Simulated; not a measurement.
Nb2+, configuration [Kr] 4d3 (the NIST ground configuration).

All-electron calculation, Dirac Kohn-Sham, PBEsol, spin-unpolarised, spherical densities, point nucleus; open shells are shared between the two j in proportion to 2j + 1. Program: a radial shooting solver on a logarithmic mesh with Libxc functionals.

Energy parts (eV):
part                       energy
total                 -103872.266
kinetic                107516.412
electron-nucleus      -250236.920
Hartree                 42012.269
exchange-correlation    -3164.028

Orbitals (lengths in bohr, moments of r in powers of bohr; <r^-3> diverges for s and p1/2):
| orbital | occ. | eigenvalue (eV) | <r^-3> | small-component weight |
|---|---|---|---|---|
| 1s1/2 | 2 | -18805.53 | - | 2.23e-02 |
| 2s1/2 | 2 | -2645.310 | - | 4.55e-03 |
| 2p1/2 | 2 | -2429.529 | - | 4.56e-03 |
| 2p3/2 | 4 | -2333.845 | 2209 | 4.41e-03 |
| 3s1/2 | 2 | -455.8371 | - | 1.20e-03 |
| 3p1/2 | 2 | -374.6140 | - | 1.14e-03 |
| 3p3/2 | 4 | -359.1074 | 362.5 | 1.11e-03 |
| 3d3/2 | 4 | -215.5616 | 52.17 | 9.93e-04 |
| 3d5/2 | 6 | -212.6736 | 49.85 | 9.81e-04 |
| 4s1/2 | 2 | -75.7980 | - | 2.63e-04 |
| 4p1/2 | 2 | -53.2722 | - | 2.19e-04 |
| 4p3/2 | 4 | -51.1321 | 50.12 | 2.10e-04 |
| 4d3/2 | 1.2 | -19.1982 | 3.744 | 1.10e-04 |
| 4d5/2 | 1.8 | -18.9973 | 3.559 | 1.08e-04 |

The highest occupied level is 4d5/2 at -18.997 eV. Summed over all electrons, <r^2> = 31.02 bohr^2, which gives a Langevin (diamagnetic) susceptibility term of -24.6 x 10^-6 cm^3/mol.

The run behind this took 0.16 s of wall time on one thread of Arm Neoverse N1. The host was shared with other jobs.
